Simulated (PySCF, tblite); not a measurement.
Compound: C8H12O.
Atom-mapped SMILES: `[O:1]=[CH:2][C@H:3]1[CH:4]=[CH:5][CH2:6][CH2:7][CH2:8][CH2:9]1` (hydrogens: H10 on C2; H11 on C3; H12 on C4; H13 on C5; H14, H15 on C6; H16, H17 on C7; H18, H19 on C8; H20, H21 on C9)

Computed geometry: GFN2-xTB, gas phase.

Q: Give the optimised bond lengths and angles.

A: 
```json
{"bond": "O1=C2", "length (Å)": "1.198", "order": "double"}
{"bond": "C2–C3", "length (Å)": "1.507", "order": "single"}
{"bond": "C3–C4", "length (Å)": "1.500", "order": "single"}
{"bond": "C4=C5", "length (Å)": "1.322", "order": "double"}
{"bond": "C5–C6", "length (Å)": "1.500", "order": "single"}
{"bond": "C6–C7", "length (Å)": "1.533", "order": "single"}
{"bond": "C7–C8", "length (Å)": "1.527", "order": "single"}
{"bond": "C8–C9", "length (Å)": "1.527", "order": "single"}
{"bond": "C3–C9", "length (Å)": "1.540", "order": "single"}
{"bond": "C2–H10", "length (Å)": "1.111", "order": "single"}
{"bond": "C3–H11", "length (Å)": "1.100", "order": "single"}
{"bond": "C4–H12", "length (Å)": "1.081", "order": "single"}
{"bond": "C5–H13", "length (Å)": "1.081", "order": "single"}
{"bond": "C6–H14", "length (Å)": "1.091", "order": "single"}
{"bond": "C6–H15", "length (Å)": "1.094", "order": "single"}
{"bond": "C7–H16", "length (Å)": "1.093", "order": "single"}
{"bond": "C7–H17", "length (Å)": "1.092", "order": "single"}
{"bond": "C8–H18", "length (Å)": "1.093", "order": "single"}
{"bond": "C8–H19", "length (Å)": "1.093", "order": "single"}
{"bond": "C9–H20", "length (Å)": "1.092", "order": "single"}
{"bond": "C9–H21", "length (Å)": "1.094", "order": "single"}
```

Orders are formal, as drawn. A selection of angles:
```json
{"angle": "O1–C2–C3", "degrees": "126.4"}
{"angle": "O1–C2–H10", "degrees": "120.8"}
{"angle": "C3–C2–H10", "degrees": "112.8"}
{"angle": "C2–C3–C4", "degrees": "111.6"}
{"angle": "C2–C3–C9", "degrees": "109.4"}
{"angle": "C2–C3–H11", "degrees": "105.8"}
{"angle": "C4–C3–C9", "degrees": "112.5"}
{"angle": "C4–C3–H11", "degrees": "109.8"}
{"angle": "C9–C3–H11", "degrees": "107.4"}
{"angle": "C3–C4–C5", "degrees": "124.0"}
{"angle": "C3–C4–H12", "degrees": "115.1"}
{"angle": "C5–C4–H12", "degrees": "120.9"}
{"angle": "C4–C5–C6", "degrees": "124.1"}
{"angle": "C4–C5–H13", "degrees": "119.4"}
{"angle": "C6–C5–H13", "degrees": "116.5"}
{"angle": "C5–C6–C7", "degrees": "112.7"}
{"angle": "C5–C6–H14", "degrees": "109.2"}
{"angle": "C5–C6–H15", "degrees": "109.8"}
{"angle": "C7–C6–H14", "degrees": "108.9"}
{"angle": "C7–C6–H15", "degrees": "108.6"}
{"angle": "H14–C6–H15", "degrees": "107.5"}
{"angle": "C6–C7–C8", "degrees": "113.7"}
{"angle": "C6–C7–H16", "degrees": "108.5"}
{"angle": "C6–C7–H17", "degrees": "109.3"}
{"angle": "C8–C7–H16", "degrees": "108.0"}
{"angle": "C8–C7–H17", "degrees": "109.6"}
{"angle": "H16–C7–H17", "degrees": "107.6"}
{"angle": "C7–C8–C9", "degrees": "114.4"}
{"angle": "C7–C8–H18", "degrees": "109.1"}
{"angle": "C7–C8–H19", "degrees": "108.4"}
{"angle": "C9–C8–H18", "degrees": "109.2"}
{"angle": "C9–C8–H19", "degrees": "108.1"}
{"angle": "H18–C8–H19", "degrees": "107.4"}
{"angle": "C8–C9–H20", "degrees": "109.7"}
{"angle": "C8–C9–H21", "degrees": "108.3"}
{"angle": "C3–C9–C8", "degrees": "113.3"}
{"angle": "C3–C9–H20", "degrees": "108.8"}
{"angle": "C3–C9–H21", "degrees": "108.9"}
{"angle": "H20–C9–H21", "degrees": "107.8"}
```

Dihedral angles: O1–C2–C3–C4 3° (synperiplanar); C2–C3–C4–C5 -174° (antiperiplanar); C3–C4–C5–C6 -1° (synperiplanar); C4–C5–C6–C7 -62° (synclinal); C5–C6–C7–C8 78° (synclinal); C6–C7–C8–C9 -67° (synclinal); C7–C8–C9–C3 67° (synclinal); C2–C3–C9–C8 157° (antiperiplanar).

Of the pairs four or more bonds apart, O1···H12 is among the closest relative to their van der Waals radii: 2.38 Å, 87 % of the sum of Bondi's values. The 7-membered ring C3–C4–C5–C6–C7–C8–C9 has internal angles of 112.5° to 124.1°; it is puckered, 0.29 Å rms from its mean plane, widest ring torsion 78°. The 8 C–C bonds span 1.322 Å (C4=C5, drawn double) to 1.540 Å (C3–C9, drawn single), a spread of 0.218 Å.

Point group: C1 (no symmetry element, even within 0.4 Å). Its GFN2-xTB frequencies are all real (lowest 54 cm⁻¹). The numbers are those of one conformer.

Cost: one of the runs behind this, the PBE0/pcSseg-1 NMR shielding run (21 atoms in its input), took 39 s on one thread (processor not recorded).
